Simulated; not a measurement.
Species: Pu91+. Configuration: [He] 2s1. Method: non-relativistic Kohn-Sham, LB94 model potential, spin-polarised, spherical densities, point nucleus; open shells are filled with parallel spins first (spin-orbit coupling, left out, can overturn this in heavy ions); relativity is left out, which matters for an element this heavy; computed with a radial shooting solver on a logarithmic mesh with Libxc functionals.

Radial electron density D(r) = 4 pi r^2 rho(r):

| r (bohr) | D(r) (e/bohr) | spin D(r) |
|---|---|---|
| 0.001037 | 6.192 | 0.358 |
| 0.001257 | 8.722 | 0.503 |
| 0.001523 | 12.18 | 0.702 |
| 0.001845 | 16.83 | 0.967 |
| 0.002236 | 22.95 | 1.31 |
| 0.002709 | 30.82 | 1.76 |
| 0.003256 | 40.16 | 2.27 |
| 0.003946 | 51.77 | 2.89 |
| 0.004781 | 64.90 | 3.56 |
| 0.005793 | 78.67 | 4.19 |
| 0.007019 | 91.52 | 4.65 |
| 0.008505 | 101.3 | 4.77 |
| 0.01031 | 105.5 | 4.38 |
| 0.01239 | 102.4 | 3.44 |
| 0.01501 | 90.87 | 1.99 |
| 0.01819 | 72.56 | 0.546 |
| 0.02204 | 51.47 | 0.0133 |
| 0.0267 | 33.01 | 1.42 |
| 0.03235 | 21.43 | 5.30 |
| 0.03889 | 17.53 | 10.7 |
| 0.04712 | 17.93 | 15.8 |
| 0.05709 | 18.16 | 17.7 |
| 0.06917 | 15.25 | 15.2 |
| 0.08382 | 9.808 | 9.80 |
| 0.1016 | 4.595 | 4.59 |
| 0.1221 | 1.569 | 1.57 |
| 0.1479 | 0.3331 | 0.333 |
| 0.1792 | 0.04204 | 0.0420 |
| 0.2172 | 0.002844 | 0.00284 |

D(r) has 2 maxima, at r = 0.0105, 0.0531 bohr, and minima at 0.0411 bohr, inside which lie 2.12 electrons.

The run behind this needed 0.08 s (wall time) on one thread (processor not recorded).
